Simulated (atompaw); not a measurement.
## Pseudopotential generation for Pu: PAW (atompaw), PBEsol, scalar-relativistic.

* Element: Pu
* Generator: atompaw 4.2.0.5
* Type: PAW
* Functional: PBEsol
* Relativity: scalar-relativistic
* Frozen core: [Xe] 4f14 5d10
* Valence charge: 16
* Reference configuration: 5f6 6s2 6p6 6d0 7s2 7p0
* Partial waves: 6s (bound): rc 2.00 bohr; 7s (bound): rc 3.00 bohr; 6p (bound): rc 3.00 bohr; 7p (bound, empty): rc 3.00 bohr; 6d (bound, empty): rc 3.00 bohr; 6d channel at 0.3 Ry: rc 3.00 bohr; 5f (bound): rc 2.05 bohr; 5f channel at 1.95 Ry: rc 3.00 bohr
* Local potential: ultrasoft scheme with l = 4 at 0 Ry, radius 2.70 bohr
* Core correction: smooth core density matched at 2.55 bohr
* Augmentation charge: sinc compensation charge, radius 2.75 bohr; PAW radius 3.00 bohr; waves and projectors: custom polynom2 7 10 vanderbiltortho

All-electron outer shells of the reference configuration (PBEsol, scalar-relativistic, ld1.x):

```json
{"shell": "5p", "level (eV)": "-222.92", "outermost node (bohr)": "0.39", "outermost maximum (bohr)": "0.67"}
{"shell": "5d", "level (eV)": "-105.93", "outermost node (bohr)": "0.41", "outermost maximum (bohr)": "0.76"}
{"shell": "6s", "level (eV)": "-49.08", "outermost node (bohr)": "0.75", "outermost maximum (bohr)": "1.29"}
{"shell": "6p", "level (eV)": "-22.41", "outermost node (bohr)": "0.85", "outermost maximum (bohr)": "1.56"}
{"shell": "7s", "level (eV)": "-3.88", "outermost node (bohr)": "1.69", "outermost maximum (bohr)": "3.47"}
{"shell": "5f", "level (eV)": "-2.00", "outermost node (bohr)": "0.42", "outermost maximum (bohr)": "0.99"}
{"shell": "6d", "level (eV)": "-1.34", "outermost node (bohr)": "1.03", "outermost maximum (bohr)": "2.48"}
{"shell": "7p", "level (eV)": "-0.93", "outermost node (bohr)": "2.18", "outermost maximum (bohr)": "5.11"}
```

Results:

| Item | Value |
| --- | --- |
| Cutoffs needed | 30 Ry and 110 Ry (the cutoffs (Ry, on a coarse ladder) from which the occupation-weighted sum of valence levels, in a spherical-Bessel basis at the reference potential, stays within 10 and 1 mRy of its value at 400 Ry) |
| Ghost test | no extra level below or beside the all-electron valence levels (s, p, d, f tested) (spherical-Bessel basis up to 400 Ry, 20 bohr box) |
| Lowest eigenvalue of the overlap operator | 0.34 (s channel) |
| Overlap eigenvalues printed by atompaw (projector basis) | 0.193, 0.49, 2.25, 3.4, 101, 1.42e+03, 1.02e+04, 1.25e+04 |
| Share of each valence orbital outside the PAW sphere | 6s 0 %, 7s 78 %, 6p 4 %, 7p 96 %, 6d 57 %, 5f 5 % |

Generation and tests took about 11 s on one core of a shared server CPU.
